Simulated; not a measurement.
Ideal-gas functions of `C[SiH](F)[SeH]` at 800 K and 1 bar, from a frequency run at PBE0-D4/def2-TZVP.

Molar mass 143.1 g/mol, point group C1 (symmetry number 1), electronic degeneracy 1, moments of inertia 83.134, 272.9, 328.162 u Å². Harmonic wavenumbers (cm⁻¹, unscaled): 148, 155, 192, 211, 262, 394, 584, 686, 766, 772, 838, 885, 911, 1279, 1443, 1443, 2241, 2440, 3053, 3139, 3148.

Use S(trans) = R[1.5 ln M + 2.5 ln T − 1.1517]; rotational temperatures θ = 24.2544 K / I; S(rot) = R[ln(√π/σ · √(T³/θAθBθC)) + 1.5]; for each mode x = 1.438777 ν̃/T, S = R[x/(eˣ − 1) − ln(1 − e⁻ˣ)] and H = RT x/(eˣ − 1); 1 cm⁻¹ = 0.0119627 kJ/mol; R = 8.31446 J/(mol·K).

Problem. By hand: the entropy, in J/(mol·K).

Solution. Translation 191.3. Rotation: θ = 0.2918, 0.0889, 0.0739 K, giving 126.6. Vibration, mode by mode: 19.34, 18.96, 17.20, 16.42, 14.65, 11.35, 8.28, 7.08, 6.28, 6.22, 5.65, 5.28, 5.08, 3.01, 2.39, 2.39, 0.76, 0.56, 0.22, 0.20, 0.19, in all 151.5. Electronic 0.0. Sum 469.4 J/(mol·K).

Problem. By hand: H − E and G − E in kJ/mol, counted from the electronic energy.

Solution. Zero-point energy ½ × 24990 × 0.0119627 = 149.5; thermal vibration 59.6; translation, rotation and pV give 4 RT = 26.6. H − E = 235.7 kJ/mol, and G − E = 235.7 − 800 × 469.4/1000 = -139.8 kJ/mol.

Vibration gives 32 % of the entropy, 19.3 J/(mol·K) of it from the mode under 150 cm⁻¹: soft modes count most, and the harmonic formula is weakest for them. The sum counts one conformer and one mirror image; others add a mixing term.

Wall-clock times of runs on this molecule (9 atoms): PBE0-D4/def2-TZVP relaxation, 21 s; PBE0-D4/def2-TZVP vibrational analysis, 1.9 min. They ran on 4 threads of Arm Neoverse V2. The hosts were shared with other jobs. The program was a development build.
